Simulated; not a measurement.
Program: an electronic-structure code.

Input:

```yaml
crystal:
  periodic: [false, false, false]
  atoms:
    - { symbol: Al, position_ang: [0.006244, 0.00347, 0.081391] }
    - { symbol: H, position_ang: [0.007392, 0.442599, 1.632961] }
    - { symbol: F, position_ang: [1.427356, 0.111624, -0.782174] }
    - { symbol: F, position_ang: [-1.431895, 0.04049, -0.759649] }
    - { symbol: F, position_ang: [0.059466, -1.895192, 0.759587] }
    - { symbol: H, position_ang: [0.059235, -1.601491, 1.679883] }
basis:
  gaussian: { orbitals: "6-31G*" }
hamiltonian:
  xc: pbe
neb:
  order_check: false
  images: 1
  f_tol: 0.05
  max_iterations: 8
  climbing: false
  final_atoms:
    - { symbol: Al, position_ang: [0.01914928, -0.59566142, -0.24042164] }
    - { symbol: H, position_ang: [0.01438092, 0.15573127, 1.87284071] }
    - { symbol: F, position_ang: [1.42527473, 0.20434211, -0.58966214] }
    - { symbol: F, position_ang: [-1.43025189, 0.13450097, -0.5647856] }
    - { symbol: F, position_ang: [0.06257686, -2.19989756, 0.17950555] }
  initial_path: idpp
```

Launched with:

```bash
$ dft run input.yaml --threads 2 --pin off --max-ram 3072MiB --backend cpu --events-out ev --progress --plain --runs-dir out
```

Q: Does this input run?

A: The program refused the input.

```
Error: invalid value for `neb.final_atoms`: lists 5 atoms but crystal.atoms has 6 — the final endpoint must contain the same atoms in the same order
```

Timing: the PBE/6-31G* path search behind this (6 atoms in its input) lasted 0.02 s of wall time on 2 threads of Arm Neoverse V2. The host was shared, and the program was a development build.
